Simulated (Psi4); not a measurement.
The Psi4 input:
```
memory 2 GB

molecule mol {
-1 1
N    -0.015975   -0.029622    1.383735
C     0.015575   -0.065828   -1.369900
C    -0.005210    1.105433    0.696126
C    -0.010546   -1.156626    0.663825
C     0.005112   -1.333806   -0.737724
C     0.010777    1.143034   -0.686948
H     0.031484   -0.014900   -2.743178
H    -0.009722    2.025247    1.290711
H    -0.020172   -2.051509    1.305072
H     0.019166    2.105456   -1.205679
}

set {
  basis 6-31g
  reference rhf
  stability_analysis check
  scf_type pk
}

energy('scf')
print_variables()
```

**Question.** What does this run give for the total energy, nuclear repulsion energy, number of basis functions?

**Answer.** 
```
Quantity                         Result
-------------------------  ------------
total energy               -245.8883 Eh
nuclear repulsion energy    195.4630 Eh
number of basis functions            62
```

The ion is pyridine deprotonated at carbon 3, with one C–H bond stretched to 1.25 times its length, so the total energy isn't that of the relaxed anion. The basis has no diffuse functions, which anions usually need.
